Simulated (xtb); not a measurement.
The aim was a calculation of C₆H₅CuO, charge -1, doublet, at the geometry of the source list (GFN-xTB shapes and energies of metal compounds can be far from the true ones) (the multiplicity is a formal guess) with xtb 6.7.1 with GFN2-xTB.

xtb was given this input:
```
$ xtb mol.xyz --gfn 2 --chrg -1 --uhf 1 --iterations 3 --json

# file mol.xyz
13

Cu     0.52210000     0.22760000     0.87150000
C     -1.36000000    -0.37300000     0.03070000
C     -0.37400000    -1.32420000    -0.31370000
C      0.61420000    -0.67010000    -1.08020000
C      0.23970000     0.68570000    -1.21030000
C     -0.97990000     0.86930000    -0.52410000
H     -2.27850000    -0.57650000     0.55420000
H     -0.41180000    -2.37850000    -0.09940000
H      1.46170000    -1.13940000    -1.54970000
H      0.75220000     1.42950000    -1.79600000
H     -1.55940000     1.77620000    -0.49780000
O      1.97340000     0.86150000     3.28510000
C      1.40040000     0.61180000     2.32980000
```

It wrote (shortened):

```
          :  Broyden damping             0.4000000          :
          :  net charge                         -1          :
          :  unpaired electrons                  1          :
          ...................................................

 iter      E             dE          RMSdq      gap      omega  full diag
   1    -23.7205872 -0.237206E+02  0.418E+00    0.00       0.0  T
   2    -23.7336888 -0.131016E-01  0.266E+00    0.00       1.0  T
   3    -23.7355787 -0.188998E-02  0.855E-01    0.00       1.0  T

   *** convergence criteria cannot be satisfied within 3 iterations ***

         #    Occupation            Energy/Eh            Energy/eV
      -------------------------------------------------------------
         1        2.0000           -0.5188743             -14.1193
       ...           ...                  ...                  ...
        18        2.0000           -0.1956857              -5.3249
        19        2.0000           -0.1695598              -4.6140
ERROR STOP

Error termination. Backtrace:
        20        2.0000           -0.1695438              -4.6135
        21        2.0000           -0.1577336              -4.2922
        22        2.0000           -0.1576746              -4.2905
        23        2.0000           -0.1564766              -4.2579
        24        0.5004           -0.0090610              -0.2466 (HOMO)
        25        0.4996           -0.0090577              -0.2465 (LUMO)
        26                          0.0225835               0.6145
        27                          0.0228128               0.6208
        28                          0.2231025               6.0709
        29                          0.2231675               6.0727
       ...                                ...                  ...
        42                          1.2147854              33.0560
      -------------------------------------------------------------
                  HL-Gap            0.0000033 Eh            0.0001 eV
             Fermi-level           -0.0459141 Eh           -1.2494 eV

########################################################################
[ERROR] Program stopped due to fatal error
-3- Single point calculation terminated
-2- xtb_calculator_singlepoint: Electronic structure method terminated
-1- scf: Self consistent charge iterator did not converge
########################################################################

abnormal termination of xtb
```

Task: Why isn't this the intended calculation, and what should change?

Result: --iterations 3 is too few SCF cycles. The run doesn't converge: `-1- scf: Self consistent charge iterator did not converge`. Mend: leave the default.
```diff
-$ xtb mol.xyz --gfn 2 --chrg -1 --uhf 1 --iterations 3 --json
+$ xtb mol.xyz --gfn 2 --chrg -1 --uhf 1 --json
```
The mended run converges in 11 cycles to a total energy of -23.41432 Eh. Its electronic energy, the quantity in the E column of the iteration table, is -23.736375 Eh.
